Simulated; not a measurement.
Geometry (Å), basis def2-TZVP:
```xyz
5

C     -0.42218     0.22187    -0.20288
S      1.17560     0.05628    -0.02255
H     -0.78912     1.02291    -0.83684
H     -1.16892    -0.40971     0.26248
H      1.19489    -1.01914     0.81291
```

Output of a run of the program:

```
WARN dft: RAYON_NUM_THREADS=1 ignored (pool sized by the plan → 1); use --threads N
Functional definition: B3LYP
integrals: 0.02 GiB planned
583 factors; their error is unknown
mean field: 0.19 GiB planned
mean field evaluation 1: about -11903.0978 eV, gradient 6.7e1 eV
mean field evaluation 2: about -11890.1786 eV, gradient 8.7e1 eV
mean field evaluation 4: about -11913.4113 eV, gradient 5.5e0 eV
mean field evaluation 8: about -11913.4868 eV, gradient 2.8e-1 eV
mean field -11913.48696053 eV, -437.8125705482 hartree, gradient 2.9e-5 eV, S^2 0.000000; 0 other end points of the search recorded, 0 dependent functions left out
the calculation of the forces begins
reference -11913.48715305 eV, -437.8125776229 hartree; 12, 12 occupied and 74, 74 virtual orbitals, 583 factors
relax step   1: F+E_penalty+E_count = -11913.60828784 eV  Δ(F+E_penalty+E_count) = +0.000e0 eV  max|allowed force component| = 1.483e-1 eV/Å  Δτ_max = 0.0000 Å  (26 SCF iters, accepted)
these checks for a lower state are left out or cut short: starts, cluster_reference, orbital_swaps, neighbouring_geometries, increment
integrals: 0.02 GiB planned
583 factors; their error is unknown
mean field: 0.19 GiB planned
mean field evaluation 16: about -11913.4817 eV, gradient 5.5e-1 eV
mean field -11913.49048463 eV, -437.8127000562 hartree, gradient 5.2e-6 eV, S^2 0.000000; 0 other end points of the search recorded, 0 dependent functions left out
the calculation of the forces begins
reference -11913.49067696 eV, -437.8127071241 hartree; 12, 12 occupied and 74, 74 virtual orbitals, 583 factors
relax step   2: F+E_penalty+E_count = -11913.61193221 eV  Δ(F+E_penalty+E_count) = -3.644e-3 eV  max|allowed force component| = 1.339e-1 eV/Å  Δτ_max = 0.0141 Å  (32 SCF iters, accepted)
these checks for a lower state are left out or cut short: starts, cluster_reference, orbital_swaps, neighbouring_geometries, increment
integrals: 0.02 GiB planned
583 factors; their error is unknown
mean field: 0.19 GiB planned
mean field -11913.48484415 eV, -437.8124927725 hartree, gradient 5.2e-6 eV, S^2 0.000000; 0 other end points of the search recorded, 0 dependent functions left out
the calculation of the forces begins
reference -11913.48503609 eV, -437.8124998261 hartree; 12, 12 occupied and 74, 74 virtual orbitals, 583 factors
relax step   3: F+E_penalty+E_count = -11913.60640150 eV  Δ(F+E_penalty+E_count) = +5.531e-3 eV  max|allowed force component| = 3.279e-1 eV/Å  Δτ_max = 0.0277 Å  (31 SCF iters, rejected (line search))
these checks for a lower state are left out or cut short: starts, cluster_reference, orbital_swaps, neighbouring_geometries, increment
integrals: 0.02 GiB planned
583 factors; their error is unknown
mean field: 0.19 GiB planned
mean field evaluation 32: about -11913.4913 eV, gradient 2.8e-1 eV
mean field -11913.49146415 eV, -437.8127360531 hartree, gradient 5.2e-6 eV, S^2 0.000000; 0 other end points of the search recorded, 0 dependent functions left out
the calculation of the forces begins
reference -11913.49165619 eV, -437.8127431103 hartree; 12, 12 occupied and 74, 74 virtual orbitals, 583 factors
relax step   4: F+E_penalty+E_count = -11913.61300154 eV  Δ(F+E_penalty+E_count) = -1.069e-3 eV  max|allowed force component| = 6.701e-2 eV/Å  Δτ_max = 0.0139 Å  (31 SCF iters, accepted)
these checks for a lower state are left out or cut short: starts, cluster_reference, orbital_swaps, neighbouring_geometries, increment
integrals: 0.02 GiB planned
583 factors; their error is unknown
mean field: 0.19 GiB planned
mean field -11913.49162339 eV, -437.8127419051 hartree, gradient 5.2e-6 eV, S^2 0.000000; 0 other end points of the search recorded, 0 dependent functions left out
the calculation of the forces begins
reference -11913.49181552 eV, -437.8127489655 hartree; 12, 12 occupied and 74, 74 virtual orbitals, 583 factors
relax step   5: F+E_penalty+E_count = -11913.61314303 eV  Δ(F+E_penalty+E_count) = -1.415e-4 eV  max|allowed force component| = 6.989e-3 eV/Å  Δτ_max = 0.0026 Å  (32 SCF iters, accepted)
these checks for a lower state are left out or cut short: starts, cluster_reference, orbital_swaps, neighbouring_geometries, increment
integrals: 0.02 GiB planned
583 factors; their error is unknown
mean field: 0.19 GiB planned
mean field -11913.49162795 eV, -437.8127420725 hartree, gradient 5.2e-6 eV, S^2 0.000000; 0 other end points of the search recorded, 0 dependent functions left out
the calculation of the forces begins
reference -11913.49182007 eV, -437.8127491328 hartree; 12, 12 occupied and 74, 74 virtual orbitals, 583 factors
relax step   6: F+E_penalty+E_count = -11913.61314734 eV  Δ(F+E_penalty+E_count) = -4.306e-6 eV  max|allowed force component| = 1.123e-3 eV/Å  Δτ_max = 0.0007 Å  (31 SCF iters, accepted)
integrals: 0.02 GiB planned
583 factors; their error is unknown
mean field: 0.19 GiB planned
mean field evaluation 64: about -11913.4835 eV, gradient 7.8e-2 eV
mean field -11913.49162795 eV, -437.8127420725 hartree, gradient 5.2e-6 eV, S^2 0.000000; 1 other end points of the search recorded, 0 dependent functions left out
the calculation of the forces begins
reference -11913.49182007 eV, -437.8127491328 hartree; 12, 12 occupied and 74, 74 virtual orbitals, 583 factors
Total energy: -11913.61333946 eV, -437.8172148880 hartree
Atom 0 at    -0.426635     0.223362    -0.204434 Å, force    -0.000585    -0.001123     0.000933 eV/Å
Atom 1 at     1.171172     0.058153    -0.023936 Å, force    -0.000356     0.000064    -0.000417 eV/Å
Atom 2 at    -0.778972     1.029760    -0.841843 Å, force    -0.000111     0.001061    -0.000625 eV/Å
Atom 3 at    -1.152053    -0.425275     0.275298 Å, force     0.000558     0.000313    -0.000449 eV/Å
Atom 4 at     1.176757    -1.013797     0.808036 Å, force     0.000494    -0.000315     0.000558 eV/Å
Dipole moment:    -0.311038    -0.128818     0.089786 e Å
```

Question: Write an input that produces this run.

Answer: One answer among several that fit: 
Input:
```yaml
crystal:
  periodic: [false, false, false]
  atoms:
    - {symbol: C, position_ang: [-0.42218327, 0.22186545, -0.20287807]}
    - {symbol: S, position_ang: [1.17560309, 0.05628324, -0.02255332]}
    - {symbol: H, position_ang: [-0.78912165, 1.02291021, -0.83684081]}
    - {symbol: H, position_ang: [-1.16892112, -0.40971468, 0.26248041]}
    - {symbol: H, position_ang: [1.19489371, -1.01914179, 0.81291361]}
basis:
  gaussian:
    orbitals: def2-TZVP
hamiltonian:
  xc: b3lyp
  dispersion: d3bj
total_charge: 1
relax: {f_tol: 0.002, max_steps: 150}
```
